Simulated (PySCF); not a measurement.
Substituent chemical shifts

Parent skeleton `[CH3:1][O:2][SiH2:3][O:4][CH3:5]`; one hydrogen on atom 3 is replaced by X. Hydrogens on one atom are averaged.

Level of theory: GIAO PBE0/pcSseg-1 shieldings, structure optimised with GFN2-xTB, in PySCF 2.14.0 with density-fitted response routines (one conformer, equivalent nuclei averaged, no solvent model, non-relativistic Hamiltonian).

Shifts are taken against calculated references (same method and geometry level): ¹³C and ²⁹Si and ¹H vs TMS; ¹⁷O against H2O.

Parent (X = H): C1/C5 51.6, O2/O4 17.6, Si3 -34.4, H(C1)/H(C5) 3.85, H(Si3) 4.73 ppm. Effects are Δδ = δ(X) − δ(H), positive for deshielding.

Known members:
```json
{"X": "CHO", "C1/C5": "+1.1", "O2/O4": "+2.7", "Si3": "-33.4", "H(C1)/H(C5)": "+0.12", "H(Si3)": "-0.31"}
```

Four more derivatives gave (Δδ, ppm):
```csv
compound,C1/C5,O2/O4,Si3,H(C1)/H(C5),H(Si3)
1,+0.2,+10.9,+6.1,-0.02,+0.28
2,+1.6,+10.3,-17.7,+0.23,+0.38
3,+1.0,+1.9,-32.2,+0.12,-0.22
4,+0.1,+1.9,+6.7,-0.01,+0.21
```

Task: Their substituents are COCH3, NHCHO, SCH3, cPr. Which is which?

Result: 1: X = SCH3 (CO[SiH](OC)SC); 2: X = NHCHO (CO[SiH](NC=O)OC); 3: X = COCH3 (CO[SiH](OC)C(C)=O); 4: X = cPr (CO[SiH](OC)C1CC1).

Unscaled 17O shifts of doubly bonded oxygen tend to come out too high, by tens of ppm or more. Experimental scales use liquid or dissolved standards, which lie at an offset from isolated H2O (liquid H2O: subtract about 36 ppm).

Timing: 6 timed runs behind this (PBE0/pcSseg-1 NMR shielding; inputs of 13 to 20 atoms) took 10 to 74 s of wall time each (median 42 s), on one thread of Arm Neoverse N1 or Arm Neoverse V1 (where recorded). Some hosts were shared with other jobs, which can slow a run.
